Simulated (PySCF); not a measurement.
# Inner-shell spinors of the heavy atoms in 3-Iodopropyne (SMILES C#CCI)

Atoms are numbered as in `[CH:1]#[C:2][CH2:3][I:4]` (H(Xn): hydrogen on atom n).

[PySCF 2.14 with density-fitted X2C routines: core levels; PBE0/pcJ-2 (dyall-v3z on I), isolated molecule, Gaussian nuclear model, structure from PBE0-D3(BJ)/def2-SVP]

Spinor energies are not binding energies: they lack relaxation and carry the functional's self-interaction error, while the splittings of deep shells compare well with spectra.

Question: List the spinor energies −ε of I4 between 25 eV and 9 keV with their spin–orbit splittings (2c X2C, spin–orbit coupling included (SNSO)).

Answer: 
```
shell  −ε (eV)  splitting (eV)
   2s   5126.1                
2p1/2   4806.0          298.25
2p3/2   4507.8                
   3s   1045.1                
3p1/2    912.6           56.71
3p3/2    855.9                
3d3/2    623.2           11.76
3d5/2    611.4                
   4s   187.61                
4p1/2   140.79           11.10
4p3/2   129.70                
4d3/2    53.99            1.76
4d5/2    52.23
```

Question: What binding energies does ΔSCF with one localised hole give?

Answer: 
| atom | line | binding energy (eV) | −ε less binding energy (eV) | partner line (eV) |
| --- | --- | --- | --- | --- |
| I4 | 3d5/2 | 623.62 | -12.19 | 3d3/2 635.39 |
| I4 | 4d5/2 | 56.10 | -3.86 | 4d3/2 57.86 |

−ε falls short of the binding energy where the functional's self-interaction lifts the orbital by more than relaxation lowers the ion. The partner line adds the orbital splitting. Absolute values are off by a few eV, shifts between compounds are better.

Time and hardware: the PySCF run behind this (7 atoms in its input) took 4.7 min of wall time on one thread of Arm Neoverse V2, with a peak memory of 1.8 GiB. The host was shared, so the time is rough.
